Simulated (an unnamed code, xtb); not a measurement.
Relative energy of two structures of AsH2Si+

Structure I is a singlet given by its coordinates and structure II is a singlet given by its coordinates. Both are isolated ions in the gas phase, relaxed with PBE0-D4/def2-TZVP.

I (Å):

| atom | x (Å) | y (Å) | z (Å) |
| --- | --- | --- | --- |
| As | 0.9355 | -0.8928 | 0.1134 |
| Si | 0.1976 | 0.9992 | 1.0881 |
| H | 1.4645 | -0.3552 | 1.5410 |
| H | 1.4819 | 0.5798 | -0.2607 |

Close contacts (Å): As1–Si2 2.25, As1–H3 1.61, As1–H4 1.61, Si2–H3 1.91, Si2–H4 1.91.

II (Å):

```xyz
4

As   -0.7414    1.3706    0.1040
Si    0.1698   -0.5055    0.2942
H     0.7617   -1.7809    0.7681
H    -0.4617    0.5728    1.5369
```

Close contacts (Å): As1–Si2 2.09, As1–H4 1.66, Si2–H3 1.48, Si2–H4 1.76.

Energies in hartree; the thermal terms are from PBE0-D4/def2-TZVP harmonic frequencies (ideal gas, rigid rotor, one conformer each, 298.15 K, 1 atm) and include the zero-point energy:

```
                                 I            II
E, CCSD(T)/def2-TZVPP  −2524.367324  −2524.356526
    zero-point energy      0.014669      0.014206
         H(298 K) − E      0.019011      0.018845
         G(298 K) − E     −0.011214     −0.011508
```

Work out ΔE, ΔE₀, ΔH and ΔG for I → II in kcal/mol (1 Eh = 627.51 kcal/mol) and the equilibrium ratio [II]/[I].

1. ΔE = −2524.356526 − (−2524.367324) = +0.010798 Eh = +6.78 kcal/mol.
2. ΔE₀ = ΔE + ΔZPE = +0.010798 + (−0.000463) Eh = +6.49 kcal/mol.
3. ΔH = ΔE + (−0.000166) Eh = +6.67 kcal/mol.
4. ΔG = ΔE + (−0.000294) Eh = +6.59 kcal/mol, so ΔS = (ΔH − ΔG)/T = +1.1 J/(mol K).
5. kT = 0.9442 mEh, so K = [II]/[I] = exp(−ΔG/kT) = exp(−11.12) ≈ 1.5 × 10^−5.

Structure I is favoured at this temperature. An error of 1 kcal/mol in ΔG would change K by a factor of 5.4. Mirror images and further conformers aren't counted.

Other levels gave ΔE = +7.3 (PBE0-D4/def2-TZVP); +9.1 (HF/def2-TZVPP); +5.2 (MP2/def2-TZVPP) kcal/mol. The correlated steps freeze 14 core orbitals; the filled d shell of As is correlated, in a basis made for valence electrons. Programs: unnamed code.

The unnamed code was a development build.
